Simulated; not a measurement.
Species: C3H6O, charge 0, multiplicity 1. SMILES: CCC=O
Coordinates optimised at B3LYP-D3(BJ)/def2-TZVP:
```xyz
10

C     -1.5238     0.0613     0.0765
C     -0.3288    -0.3284    -0.7795
C      1.0078    -0.0772    -0.1359
O      1.1675     0.3908     0.9614
H     -1.5255    -0.4909     1.0163
H     -1.4953     1.1225     0.3239
H     -2.4572    -0.1461    -0.4476
H     -0.3236     0.2053    -1.7384
H     -0.3534    -1.3908    -1.0534
H      1.8839    -0.3607    -0.7585
```
Charge 0, spin multiplicity 1.

Property: atomisation energy (electronic, to ground-state atoms), in kcal/mol. Valence correlation only, unless marked. Open shells are spin-unrestricted. No spin-orbit coupling. No relativistic terms. The coupled-cluster limit lacks core correlation, which all-electron functionals hold. CBS(X,Y): correlation extrapolated as X^-3; Hartree-Fock from the larger set. The bracket is a focal-point correction in the basis named.

```csv
level,program,atomisation energy (kcal/mol),rough core time
HF/STO-3G,unnamed code,831.5,-
HF/cc-pVDZ,unnamed code,703.1,-
PBE-D4/def2-TZVPD,unnamed code + dftd4,995.5,under 20 s
BLYP-D3(BJ)/def2-TZVPD,unnamed code + dftd3,972.2,under 20 s
revPBE/def2-TZVPD,unnamed code,959.7,under 20 s
B3LYP-D3(BJ)/def2-TZVPD,unnamed code + dftd3,972.6,under 20 s
B3LYP/def2-TZVPD,unnamed code,966.4,under 20 s
PBE0/6-31G*,unnamed code,976.2,under 20 s
HSE06/def2-TZVPD,unnamed code,974.4,under 20 s
B2PLYP-D4/def2-TZVPD,unnamed code + dftd4,963.2,under 20 s
B2PLYP/def2-TZVPD,unnamed code,960.9,under 20 s
MP2/aug-cc-pVDZ,unnamed code,927.4,-
RI-MP2/aug-cc-pVQZ,unnamed code,979.2,under 20 s
CCSD(T)/aug-cc-pVDZ,unnamed code,910.8,under 20 s
"RI-MP2/CBS(aug-cc-pVTZ,aug-cc-pVQZ)+[CCSD(T)-MP2]/aug-cc-pVTZ",unnamed code,971.2,4 min
```

Core times are rough, on shared machines, summed over the molecules involved; a dash marks a level read off another run, or run on other hardware, by another program or under a memory cap.
